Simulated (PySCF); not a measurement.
Spectrum to structure. Level of theory: PySCF, TDDFT wB97X-D/def2-SVPD, vertical, gas phase, core orbitals frozen in the response. Geometries: PBE0-D3(BJ)/def2-SVP, one conformer each. Relativistic effects are left out although some hold elements past zinc.

| state | E (eV) | f | main configurations (H = HOMO, L = LUMO) |
| --- | --- | --- | --- |
| S1 | 6.49 | 0.152 | H→L (82%) |
| S2 | 6.57 | 0.127 | H→L+2 (48%), H→L+1 (41%) |
| S3 | 6.87 | 0.048 | H→L+2 (36%), H→L+1 (34%), H→L+3 (10%) |
| S4 | 7.42 | 0.273 | H→L+3 (72%), H→L+1 (17%) |
| S5 | 8.00 | 0.0054 | H→L+4 (52%), H→L+8 (8%) |
| S6 | 8.12 | 0.0075 | H→L+5 (77%) |
| S7 | 8.37 | 0.033 | H→L+6 (46%), H→L+8 (10%), H-2→L (10%) |
| S8 | 8.42 | 0.0095 | H-1→L+2 (29%), H-1→L+1 (23%), H-2→L (14%) |
| S9 | 8.46 | 0.016 | H→L+7 (23%), H-1→L (23%), H-2→L (21%) |
| S10 | 8.56 | 0.032 | H-1→L (41%), H→L+7 (21%), H→L+6 (16%) |

Task: Which structure fits?
A. `C[As](C)CCF`
B. `CB(C)[BH2-][AsH3+]`
C. `CC#C[BH2-][AsH3+]`
D. `C/N=C\C[AsH2]`
E. `CC(=S)C[AsH2]`

Result: A. Its S1, at 6.49 eV, is the highest among the candidates; the nearest of the others has S1 at 5.56 eV. S1 is HOMO→LUMO (82%). Löwdin shares by element: HOMO arsenic 60%, carbon 31% or more; LUMO carbon 34% or more, arsenic 25% (atoms not listed hold the other 41%). At the same level the other candidates give, for their lowest levels:
- `C/N=C\C[AsH2]`: 4.89 eV (f 0.004); 6.27 eV (f 0.123); 6.49 eV (f 0.261); 6.79 eV (f 0.055); 6.99 eV (f 0.058); T1 4.18 eV; HOMO -8.72, LUMO 1.31 eV
- `CC(=S)C[AsH2]`: 2.56 eV (f 0.001); 4.89 eV (f 0.242); 5.85 eV (f 0.080); 6.04 eV (f 0.051); 6.48 eV (f 0.010); T1 2.17 eV; HOMO -8.18, LUMO -0.40 eV
- `CB(C)[BH2-][AsH3+]`: 5.27 eV (f 0.002); 6.41 eV (f 0.005); 6.48 eV (f 0.001); 6.66 eV (f 0.000); 6.84 eV (f 0.036); T1 4.64 eV; HOMO -8.73, LUMO 1.49 eV
- `CC#C[BH2-][AsH3+]`: 5.56 eV (f 0.000); 6.03 eV (f 0.121); 6.45 eV (f 0.003); 6.51 eV (f 0.001); 6.51 eV (f 0.018); T1 4.92 eV; HOMO -8.50, LUMO 1.41 eV

The values belong to the conformer `[CH3:1][As:2]([CH3:3])[CH2:4][CH2:5][F:6]`: C1–As2–C4–C5 84°, As2–C4–C5–F6 -58°.
Triplets come from the Tamm–Dancoff approximation.

Without π bonds the low states may be Rydberg-like; a valence basis with one diffuse set may place them up to an eV too high.

Run times: 5 timed runs behind this (TDDFT wB97X-D/def2-SVPD; inputs of 12 to 16 atoms) took 73 s to 1.7 min of wall time each (median 88 s), on one thread of Arm Neoverse V1 or Arm Neoverse V2 (where recorded). Some hosts were shared with other jobs.
